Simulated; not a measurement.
All-electron atom: Fm I in [Rn] 5f12 7p2 (not the ground configuration). Calculated with a radial shooting solver on a logarithmic mesh with Libxc functionals: scalar-relativistic Kohn-Sham, XLYP, spin-polarised, spherical densities, finite nucleus; open shells are filled with parallel spins first (spin-orbit coupling, left out, can overturn this in heavy ions); Fermi nuclear charge, rms radius 5.89 fm (estimated from 0.836 A^(1/3) + 0.57 fm).

Unscreened Slater integrals over Kohn-Sham orbitals (hartree). They are taken over the spin-up orbitals.

integral       value
F0(7p,7p)    0.17012
F2(7p,7p)   0.092548
F0(7p,5f)    0.22089
F2(7p,5f)   0.027468
G2(7p,5f)  0.0068196
G4(7p,5f)  0.0059592
F0(7p,6p)    0.21683
F2(7p,6p)   0.041110
G0(7p,6p)  0.0067483
G2(7p,6p)  0.0090689
F0(7p,6s)    0.21983
G1(7p,6s)   0.012097
F0(5f,5f)    0.82673
F2(5f,5f)    0.40423
F4(5f,5f)    0.26244
F6(5f,5f)    0.19224
F0(5f,6p)    0.64103
F2(5f,6p)    0.27528
G2(5f,6p)    0.17829
G4(5f,6p)    0.13079
F0(5f,6s)    0.75639
G3(5f,6s)    0.23173
F0(6p,6p)    0.56324
F2(6p,6p)    0.30628
F0(6p,6s)    0.62373
G1(6p,6s)    0.37576
F0(6s,6s)    0.71871

Derived for the open shells (J is the average intra-shell exchange parameter used in DFT+U). 5f: F4/F2 = 0.649, F6/F2 = 0.476, J = (286 F2 + 195 F4 + 250 F6)/6435 = 0.03339 hartree. 7p: J = F2/5 = 0.01851 hartree.

Run time: the run behind this needed 0.51 s (wall time) on one thread (processor not recorded).
